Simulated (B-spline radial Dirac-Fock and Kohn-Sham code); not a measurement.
# Db⁴⁺: non-radiative channels of the N3 vacancy

System: Db⁴⁺, 1s2 2s2 2p6 3s2 3p6 3d10 4s2 4p6 4d10 4f14 5s2 5p6 5d10 5f14 6s2 6p6 6d1 (predicted ground configuration).

Level of theory: independent-particle rates on relativistic LDA orbitals of the hole state (multipoles up to L = 3, Coulomb Auger matrix elements, transition energies from Dirac-Fock); a radial finite-basis atomic code. Kinetic energies are configuration averages from the vacuum level; the two-hole energies are estimated from single-hole states.

```csv
transition,kinetic energy (eV),width (meV),share (%)
N3-N5O3,8.98,1390,13.4
N3-N4O5,84.41,325,3.1
N3-N5O4,150.3,1360,13.1
N3-N5O5,171.1,1600,15.4
N3-N7O1,253.9,343,3.3
N3-N5P1,275.1,280,2.7
N3-N5O6,335.1,272,2.6
N3-N5O7,338.7,325,3.1
N3-N6O3,461.6,567,5.4
N3-N7O3,485.7,685,6.6
```

Coster-Kronig rates are the weakest part of this model and often come out 1.5 to 2.5 times too large. Channels within a few eV of threshold rest on estimated energies and may be closed in reality. The listed channels hold 69 % of the non-radiative rate. Summed by principal shells, of 10.4 eV in all: NNO 79.0 %, NNP 11.4 %, NOO 7.7 %, NOP 1.2 %, NNN 0.7 %.

Values without a named source are computed, but for edge energies of neutral atoms, which are taken from tables.
